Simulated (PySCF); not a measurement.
The isolated species `C[N](C)[GaH2]` (GaH2(NMe2)) is ionised with synchrotron light (hν = 2900.0 eV). Calculated photoelectron kinetic energies of its computed core levels, recoil neglected:

```json
{"line": "1", "kinetic energy (eV)": "2608.67"}
{"line": "2", "kinetic energy (eV)": "2496.00"}
```

Computed with PySCF, delta-SCF UKS SCAN, pcX-2 on the ionised atom, pcseg-1 elsewhere, spin-free X2C.

Convert to binding energies and name the level and atom behind each line. Bonds: Ga1–N4, N4–C5, N4–C6. Hydrogens: H2, H3 on Ga1; H7, H8, H9 on C5; H10, H11, H12 on C6.

Against the vacuum level, binding energy = hν − kinetic energy.

| line | binding energy (eV) | level | atoms | environment |
| --- | --- | --- | --- | --- |
| 1 | 291.33 | C 1s | C5/C6 | carbon bonded to N and 3 H |
| 2 | 404.00 | N 1s | N4 | nitrogen bonded to 2 C and Ga |

Where does line 2 move with hν = 1486.6 eV?

To 1486.6 − 404.00 = 1082.60 eV; every photoline shifts by the change in photon energy, -1413.4 eV.

Give the binding energy of C 1s of C5/C6 in hartree and in kJ/mol.

291.33 eV = 10.7062 Eh = 28109 kJ/mol.

Other core shells, valence and Auger electrons aren't listed. Atoms equivalent by their bonding share one computed value, that of the first of them. No level of gallium is listed. Geometry: PBE0-D3(BJ)/def2-SVP; no solvent, vibrations or thermal averaging.

Run time: the PySCF run behind this (12 atoms in its input) took 15 s on one thread of Arm Neoverse V1, with a peak memory of 0.53 GiB. The host was shared with other jobs, which can slow a run.
